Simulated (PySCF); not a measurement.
Compound: Cu(THT)Cl, C4H8ClCuS (singlet state).
Cartesian coordinates in Å at the PBE0-D3(BJ)/def2-SVP level; atoms count from 1:
```
atom  x, y, z in Å
Cu1   -1.4078   -0.6979   -2.0455
S2    -1.4517   -0.7496    0.1544
C3    -0.9633    1.0141    0.4564
C4     0.5175    0.9977    0.8317
C5     1.1610   -0.2079    0.1569
C6     0.2469   -1.3831    0.4521
H7    -1.6062    1.4169    1.2507
H8    -1.1558    1.5739   -0.4681
H9     0.9980    1.9431    0.5385
H10    0.6204    0.9044    1.9249
H11    1.2183   -0.0535   -0.9341
H12    2.1816   -0.3938    0.5260
H13    0.4088   -2.2553   -0.1953
H14    0.3097   -1.7029    1.5035
Cl15  -1.1100   -0.4821   -4.1080
```

Computed, not measured: TDDFT CAM-B3LYP/def2-SVPD, vertical, gas phase, core orbitals frozen in the response in PySCF 2.14.0, density-fitted response routines.

Ground-to-excited transition dipoles (e·a0, same axes as the geometry; the sign carries no meaning), for the states with f of 0.002 or more among the lowest 9:

```tsv
state	E (eV)	μx	μy	μz
S1	5.176	0.042	0.087	0.121
S2	5.258	0.221	0.122	0.124
S3	5.330	0.203	-0.161	0.095
S4	5.450	0.168	-0.419	-0.111
S5	5.494	-0.227	0.029	-0.400
S6	5.728	0.105	0.102	-0.040
S9	5.991	-0.111	-0.177	0.088
```

(1) Work out the oscillator strengths.

(2) Which bond between heavy atoms lies closest to the direction of the S4 transition dipole?

(3) What angle do the transition dipoles of S4 and S5 make?

(4) How is the summed strength of these states shared among x, y and z?

Results:

(1) f = (2/3) ΔE |μ|² with ΔE in hartree (27.2114 eV).

```tsv
state	|μ|² (au)	|μ| (D)	f
S1	0.024	0.39	0.003
S2	0.079	0.72	0.010
S3	0.076	0.70	0.010
S4	0.217	1.18	0.029
S5	0.212	1.17	0.029
S6	0.023	0.39	0.003
S9	0.052	0.58	0.008
```

(2) C4–C5, at 14° from it; next S2–C3 at 37°.

(3) |cos θ| = |μa·μb| / (|μa| |μb|) = 0.03, so θ ≈ 88° (taken between 0 and 90°, since the signs are arbitrary).

(4) (2/3) Σ ΔE μα² gives 0.026 for x, 0.036 for y and 0.030 for z, 0.091 in all.

The TDDFT CAM-B3LYP/def2-SVPD run behind this (15 atoms in its input) needed 3.8 min of wall time on one thread of Intel Xeon at 2.5 GHz, with a peak memory of 1.3 GiB. The host was shared with other jobs, which can slow a run.
